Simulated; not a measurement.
Consider the atomization: `[SiH3][AlH][CH2]CCl` → Al• + 2 C• + Cl• + 8 H• + Si•.

Program: an electronic-structure code. Geometries: PBE0-D4/def2-TZVP. ΔE: electronic, gas phase. CCSD(T)/CBS adds triple-zeta CCSD(T) − MP2 to the extrapolated MP2 energy (def2 sets, frozen cores). This one scheme is used for every species, atoms too. No spin–orbit coupling; open shells (•) take unrestricted orbitals. Spin–orbit coupling would lower the free atoms: a little for Al, C, Cl, Si. One conformer a species, not always the lowest.

```
          level  ΔE (kcal/mol)
CCSD/def2-TZVPP          967.1
  HF/def2-QZVPP          756.3
```

**Question.** What does CCSD(T)/CBS give? (Best estimate.)

**Answer.** The program gave: +1003.4 kcal/mol. The listed levels differ from it by -36.3, -247.1 kcal/mol.

Largest T1 diagnostic among the species: 0.018.

The D4 term adds +10.8 kcal/mol with B3LYP and +5.8 kcal/mol with PBE0; it sums over pairs of atoms, weighted by their polarisabilities, and B3LYP, whose exchange is more repulsive, gets the larger term. From PBE to PBE0 (25 % exact exchange), in def2-TZVPP and without D4, ΔE moves by −6.2 kcal/mol: exact exchange takes away binding that semilocal exchange gives to molecules. In def2-TZVPP, CCSD(T) changes the Hartree–Fock value by +223.9 kcal/mol (the triples alone add +11.9 kcal/mol) and MP2 changes it by +227.4 kcal/mol; breaking electron pairs costs correlation energy, which Hartree–Fock lacks.

B3LYP here is the variant with VWN-RPA as its local correlation; programs differ in this.

For atomizations the MP2-based limit and the directly extrapolated one differ by several kJ/mol either way, and by 10 to 25 for some Ge, Se and Sn compounds, so smaller differences from it don't rank the levels.

Wall-clock times of runs on species here (13 atoms): PBE0-D4/def2-TZVPP single point, 4.9 s; PBE0-D4/def2-TZVP relaxation, 36 s; MP2/def2-QZVPP single point, 37 s; CCSD(T)/def2-TZVPP single point, 4.8 min. They ran on 4 threads of Arm Neoverse V1. The hosts were shared, and the program was a development build.
